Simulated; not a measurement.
Th I, 90 electrons, occupied as [Rn] 7s2 6d(up 1.75, down 0.25) (fractional occupations, a model configuration). Calculated with a radial shooting solver on a logarithmic mesh with Libxc functionals: scalar-relativistic Kohn-Sham, PBE, spin-polarised, spherical densities, finite nucleus; Fermi nuclear charge, rms radius 5.7848 fm.

Normalised radial functions P(r) = r R(r), r in bohr:

r          7s down  6d down
0.0009044   0.0194   0.0000
0.001246    0.0237   0.0000
0.001715    0.0286   0.0000
0.002362    0.0338   0.0001
0.003253    0.0385   0.0001
0.00448     0.0418   0.0003
0.006169    0.0419   0.0008
0.008496    0.0364   0.0017
0.0117      0.0227   0.0039
0.01611    -0.0006   0.0085
0.02219    -0.0307   0.0177
0.03056    -0.0574   0.0347
0.04208    -0.0614   0.0621
0.05795    -0.0246   0.0976
0.0798      0.0449   0.1248
0.1099      0.0899   0.1100
0.1513      0.0383   0.0217
0.2084     -0.0845  -0.1135
0.287      -0.1137  -0.1781
0.3953      0.0423  -0.0592
0.5443      0.1802   0.1762
0.7496      0.0464   0.2827
1.032      -0.2232   0.0920
1.422      -0.2370  -0.2778
1.958       0.0946  -0.5579
2.696       0.4579  -0.5999
3.713       0.5678  -0.4681
5.113       0.4177  -0.2793
7.041       0.1940  -0.1232
9.697       0.0545  -0.0377
13.35       0.0080  -0.0069

7s down: eigenvalue -4.086 eV, 6 radial nodes at r = 0.0160, 0.0655, 0.168, 0.369, 0.791, 1.82 bohr, <r> = 4.13 bohr, 90 % of the charge inside 6.04 bohr. 6d down: eigenvalue -2.695 eV, 3 radial nodes at r = 0.160, 0.430, 1.12 bohr, <r> = 3.20 bohr, 90 % of the charge inside 5.01 bohr.

Run time: the calculation behind this needed 0.52 s on one thread (processor not recorded).
